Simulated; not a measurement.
A geometry optimisation was started from the structure below. WH4, multiplicity 3.

```xyz
5

W      0.0507     0.0258    -0.0030
H      1.9289     0.0361     0.0199
H     -0.0477     1.9229    -0.0043
H     -1.9346    -0.0243     0.0444
H      0.0028    -1.9604    -0.0569
```
Charge 0, spin multiplicity 3.

The numbers are results of r2SCAN/def2-TZVP with def2 ECPs, unrestricted, not measurements.

After 13 energy evaluations the energy has fallen by 403.7 kJ/mol and the intended bonds are there, in a shape that is tetrahedral. The end point (Td): minimum.

Final distances W1–H2 1.706 Å, W1–H3 1.706 Å, W1–H4 1.706 Å, W1–H5 1.706 Å; angles at W1 109, 109, 109, 109, 109, 109°.

No other multiplicity that converged ends lower. At the end point <S²> = 2.02. Spin–orbit coupling is left out, which matters for heavy atoms. Bonds are judged by distance (1.2 times the sum of covalent radii, 1.32 for bridging hydrogen, 1.5 where pieces are held stiffly; atoms across a flat four-ring of two O, N, S or halogen bridges, and doubly bridged s-block atoms, are not joined).
